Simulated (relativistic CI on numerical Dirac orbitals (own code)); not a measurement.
**Forbidden transitions in Sg LXIX**

Computed by Dirac-Coulomb-Breit CI, orbitals from a KLI potential per configuration, model QED, unscaled Slater integrals (own radial code, finite nucleus).

CI space (outside the closed core [Ar] 3d10): 4s2 4p6 4d2, 4s2 4p6 4d 4f, 4s2 4p5 4d3, 4s2 4p5 4d2 4f, 4s 4p6 4d3, 4s 4p6 4d2 4f, 4s2 4p6 4f 5s, 4s2 4p6 4d 5s, 4s2 4p6 4d 5p, 4s2 4p6 4f2, 4s2 4p5 4f3, 4s 4p6 4f3, 4s2 4p6 4f 5p, 4s2 4p5 4f2 5p, 4s 4p6 4f2 5p. Double excitations out of closed p, d and f shells are left out; levels of such configurations are missing from the list, as are those of other unlisted configurations, and high levels can miss mixing partners.

```tsv
λ vac (Å)	Lower	Upper	Type	A (s⁻¹)	gf	Branching (%)
30.087	4s2 4p6 4d2 1G_4 [6]	4s2 4p5 4d3 3H°_6 [57]	M2	1.80e+05	3.17e-07	2.8
42.831	4s2 4p6 4d2 3F_3 [3]	4s2 4p5 4d3 3H°_6 [21]	E3	5.29e+01	1.89e-10	36.9
44.282	4s2 4p6 4d2 1G_4 [6]	4s2 4p5 4d3 3H°_6 [21]	M2	3.24e+01	1.24e-10	22.6
44.282	4s2 4p6 4d2 1G_4 [6]	4s2 4p5 4d3 3H°_6 [21]	E3	5.66e+01	2.16e-10	39.5
89.738	4s2 4p6 4d2 3P_1 [5]	4s2 4p6 4d2 1S_0 [9]	M1	2.60e+07	3.14e-05	99.4
93.480	4s2 4p5 4d3 3G°_5 [19]	4s2 4p5 4d3 3H°_6 [57]	M1	1.88e+06	3.20e-05	29.1
93.856	4s2 4p5 4d3 3H°_6 [21]	4s2 4p5 4d3 3H°_6 [57]	M1	6.55e+05	1.13e-05	10.2
94.238	4s2 4p6 4d2 3F_3 [3]	4s2 4p6 4d2 1D_2 [8]	M1	2.79e+06	1.86e-05	13.0
95.350	4s2 4p6 4d2 3F_2 [1]	4s2 4p6 4d2 1G_4 [6]	E2	2.06e+04	2.52e-07	90.6
95.402	4s2 4p6 4d2 3F_2 [1]	4s2 4p6 4d2 3P_1 [5]	M1	1.06e+06	4.32e-06	10.6
97.478	4s2 4p6 4d2 3F_2 [1]	4s2 4p6 4d2 3P_2 [4]	M1	7.38e+06	5.26e-05	99.4
98.491	4s2 4p6 4d2 3F_3 [3]	4s2 4p6 4d2 3F_4 [7]	M1	1.59e+07	2.08e-04	76.1
98.771	4s2 4p5 4d3 5G°_5 [45]	4s2 4p5 4d3 3H°_6 [90]	M1	1.14e+07	2.18e-04	38.2
99.252	4s2 4p6 4d2 3P_2 [4]	4s2 4p6 4d2 1D_2 [8]	M1	1.28e+07	9.48e-05	59.7
100.95	4s2 4p5 4d3 3H°_6 [21]	4s2 4p5 4d3 3I°_7 [50]	M1	5.87e+06	1.35e-04	99.6
101.41	4s2 4p5 4d3 5G°_6 [47]	4s2 4p5 4d3 3H°_6 [90]	M1	1.18e+07	2.37e-04	39.4
101.50	4s2 4p6 4d2 3P_1 [5]	4s2 4p6 4d2 1D_2 [8]	M1	5.78e+06	4.47e-05	26.9
102.85	4s2 4p6 4d2 3F_2 [1]	4s2 4p6 4d2 3F_3 [3]	M1	1.62e+07	1.80e-04	99.9
103.74	4s2 4p5 4d3 1H°_5 [28]	4s2 4p5 4d3 3H°_6 [57]	M1	3.70e+06	7.76e-05	57.4
104.73	4s2 4p5 4d3 3G°_5 [19]	4s2 4p5 4d3 5G°_6 [47]	M1	3.15e+06	6.72e-05	19.9
105.21	4s2 4p5 4d3 3H°_6 [21]	4s2 4p5 4d3 5G°_6 [47]	M1	9.98e+06	2.15e-04	63.1
105.71	4s2 4p5 4d3 3I°_7 [50]	4s2 4p5 4d3 3H°_6 [90]	M1	1.27e+06	2.77e-05	4.2
106.52	4s2 4p6 4d2 1G_4 [6]	4s2 4p6 4d2 3F_4 [7]	M1	4.94e+06	7.56e-05	23.6
106.54	4s2 4p5 4d3 3G°_5 [52]	4s2 4p5 4d3 3H°_6 [90]	M1	4.37e+06	9.68e-05	14.6
108.57	4s2 4p6 4d2 3P_0 [2]	4s2 4p6 4d2 3P_1 [5]	M1	8.90e+06	4.72e-05	89.1
109.90	4s2 4p6 4d 4f 3H°_5 [41]	4s2 4p6 4d 4f 3H°_6 [83]	M1	9.38e+06	2.21e-04	90.3
117.79	4s2 4p5 4d3 1H°_5 [28]	4s2 4p5 4d3 5G°_6 [47]	M1	2.65e+06	7.17e-05	16.8
122.13	4s2 4p5 4d2 4f 3I_7 [127]	4s2 4p5 4d2 4f 5K_8 [197]	M1	1.10e+07	4.17e-04	3.9
172.94	4s2 4p5 4d3 3G°_5 [59]	4s2 4p6 4d 4f 3H°_6 [83]	M1	3.84e+05	2.24e-05	3.7
217.09	4s2 4p5 4d3 1H°_5 [66]	4s2 4p6 4d 4f 3H°_6 [83]	M1	3.04e+05	2.79e-05	2.9
786.75	4s2 4p6 4d2 3F_2 [1]	4s2 4p6 4d2 3P_0 [2]	E2	1.25e+01	1.16e-09	100.0
1307.3	4s2 4p6 4d2 3F_3 [3]	4s2 4p6 4d2 1G_4 [6]	M1	2.14e+03	4.92e-06	9.4
```

Terms are leading LS components. Brackets give the number of a level in order of energy, since labels repeat. The list gives strong lines, with weight on those to low levels, among the lowest 200 of 1718 levels, so that lines to higher ones, which can be the strongest, are missing. Levels whose partners in the same complex of configurations lie outside the list can be far off, and so can their lines. Rates are taken at the computed energies, electric ones in the length gauge.

At this charge energies of transitions that change n are usually good to better than 1 %, and those within a shell (Δn = 0) to a few per cent.

LS names give the leading component of a level, which can be under half, so a name can repeat, a term be missing and a line seem to break the LS rules.

Run time: the calculation behind this took 1.1 s on one thread of Arm Neoverse V2. The host was shared with other jobs, which can slow a run.
